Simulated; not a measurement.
Spin states of RuH4, started tetrahedral. Each multiplicity (1, 3, 5) was relaxed separately from this start (or a copy with other small noise):

```xyz
5

Ru     0.0465     0.0042     0.0724
H     -0.0314     0.0022     1.7347
H      1.6478    -0.0071    -0.5796
H     -0.8289     1.4535    -0.6328
H     -0.8340    -1.4528    -0.5947
```

Charge 0. Energies are electronic, without zero-point terms. Only these multiplicities were tried. The multiplicity alone is fixed; the spatial state is the one that the search reached.

Question: What spin state does PBE0/def2-TZVP with def2 ECPs (unrestricted) prefer here?

Answer: Singlet < triplet < quintet. The singlet lies lowest; the triplet follows 4.8 kcal/mol above it.

| state | ΔE (kcal/mol) | <S²> | point group | bonding | Hessian |
|---|---|---|---|---|---|
| singlet | 0.0 | 0.00 | Td | same bonds, tetrahedral | minimum |
| triplet | 4.8 | 2.01 | Cs | formed H–H, centre four-coordinate with largest angles of 173° and 160°, with a short H···H contact of 0.84 Å (bonds: 1 H–H, 4 H–Ru); an H2 unit (H–H 0.84 Å) sits side-on at Ru | minimum |
| quintet | 41.2 | 6.01 | Cs | same bonds, four-coordinate with largest angles of 141° and 129° | minimum |

- singlet: distances Ru1–H2 1.555 Å, Ru1–H3 1.555 Å, Ru1–H4 1.555 Å, Ru1–H5 1.555 Å; angles at Ru1 109, 109, 109, 109, 109, 109°.
- triplet: distances Ru1–H2 1.776 Å, Ru1–H3 1.567 Å, Ru1–H4 1.627 Å, Ru1–H5 1.831 Å; angles at Ru1 27, 69, 91, 96, 160, 173°.
- quintet: distances Ru1–H2 1.605 Å, Ru1–H3 1.655 Å, Ru1–H4 1.675 Å, Ru1–H5 1.655 Å; angles at Ru1 65, 65, 112, 112, 129, 141°.

Spin–orbit coupling is left out, which matters for heavy atoms.
